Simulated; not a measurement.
A set of 12 reactions (redistribution), with CCSD(T)/CBS values in kJ/mol:

```csv
reaction,ΔE
`C=CS[Si](F)(F)F` + `[OH][GaH][CH2][SiH3]` → `[OH][GaH][Si](F)(F)F` + `C=CSC[SiH3]`,105.5
`C=CS[Si](F)(F)F` + `B[Si](F)(F)F` → `F[Si](F)(F)[Si](F)(F)F` + `BSC=C`,-47.7
`CB(N)O` + `B[SiH2]COC` → `COB(C)O` + `B[SiH2]CN`,-26.8
`CO[SiH2][AlH2]` + `C=CC([SiH3])=S` → `C=C[SiH2][AlH2]` + `COC([SiH3])=S`,96.3
`CC(F)[SiH2]F` + `[F][Ga]([Cl])[Cl]` → `C[C@H](F)[Si@H](F)Cl` + `[F][GaH][Cl]`,-10.2
`[CH3][AlH][C]#N` + `COB(F)F` → `[CH3][Al]([CH3])[C]#N` + `OB(F)F`,-104.2
`CB(N)P` + `[SiH3][CH2][GeH2][SH]` → `[PH2][GeH2][SH]` + `CB(N)C[SiH3]`,-27.5
`OB[SiH]1C[SiH2]1` + `FC(S)[SeH]` → `[SeH][SiH]1C[SiH2]1` + `OBC(F)S`,-136.0
`FBO[SiH3]` + `[GeH3][CH]1CO1` → `[SiH3]C1CO1` + `FB[O][GeH3]`,51.2
`[CH3][Al]([F])[O][GeH3]` + `CB[SiH2]O` → `C[BH][Al]([CH3])[F]` + `O[SiH2][O][GeH3]`,38.5
`C[O][In]([CH3])[SH]` + `C[SiH2]F` → `C[O][In]([F])[SH]` + `C[SiH2]C`,75.1
`[NH2][GaH][CH2]F` + `[SH][GaH2]` → `F[CH2][GaH][SH]` + `[NH2][GaH2]`,-5.8
```

Program: an electronic-structure code. Geometries: PBE0-D4/def2-TZVP. ΔE: electronic, gas phase. CBS: MP2 limit from def2 TZ/QZ plus the TZ coupled-cluster correction, frozen cores. This one scheme is used for every species. DFT in def2-TZVPP. B3LYP here is the variant with VWN-RPA as its local correlation; programs differ in this. Elements past krypton have def2 core potentials. For Ga, Ge, In, Se outer-core shells are correlated without core-valence functions, which leaves a few kJ/mol of doubt a bond. Scalar relativity is left out up to krypton. One conformer a species, not always the lowest.

Question: Give the mean, mean absolute and largest difference (level minus CCSD(T)/CBS, kJ/mol) for: r2SCAN-D4, PBE0-D4, ωB97X-V, ωB97M-V, PBE0, B3LYP, HF/def2-TZVPP, MP2/def2-TZVPP, CCSD/def2-TZVPP, HF/def2-QZVPP, MP2/def2-QZVPP, HF/CBS(def2), MP2/CBS(def2), CCSD/CBS(def2). (Best estimate.)

Answer: the program gave:
```csv
level,mean,mean absolute,largest
r2SCAN-D4,-3.7,5.6,-15.6
PBE0-D4,-4.2,5.5,-15.0
ωB97X-V,-1.9,3.8,-9.8
ωB97M-V,-2.4,3.1,-8.5
PBE0,-4.2,5.8,-14.9
B3LYP,-2.6,6.3,-19.1
HF/def2-TZVPP,3.5,7.5,19.2
MP2/def2-TZVPP,1.0,2.8,8.8
CCSD/def2-TZVPP,1.4,2.1,5.9
HF/def2-QZVPP,3.3,7.5,19.5
MP2/def2-QZVPP,0.6,2.6,6.6
HF/CBS(def2),3.2,7.4,19.5
MP2/CBS(def2),0.4,3.1,-7.5
CCSD/CBS(def2),0.8,1.6,3.9
```

The largest T1 diagnostic in the set is 0.017, for `C=CC([SiH3])=S` (customary mark 0.02).

CCSD(T)/CBS is a level of theory with its own doubt, and the functionals carry their triple-zeta basis error, so these figures describe this set and don't rank the functionals.

Wall times of runs on species here (4 to 15 atoms): PBE0-D4/def2-TZVPP single point (47 runs), 0.45 to 9 s each on 2 to 4 threads, plus one NVIDIA H100 GPU for 2 of the runs; B97M-V/def2-TZVPP single point (33 runs), 1 to 18 s each on 2 to 4 threads, plus one NVIDIA H100 GPU for one of the runs; PBE0-D4/def2-TZVP relaxation (47 runs), 2.3 s to 2.4 min each on 2 to 4 threads, plus one NVIDIA H100 GPU for 3 of the runs; PBE0-D4/def2-TZVP vibrational analysis (33 runs), 11 s to 5.5 min each on 2 to 4 threads, plus one NVIDIA H100 GPU for 2 of the runs. They ran on various AMD EPYC, Arm Neoverse and Intel Xeon processors (where recorded). Some hosts and some GPUs were shared, so the times are rough. The program was a development build.
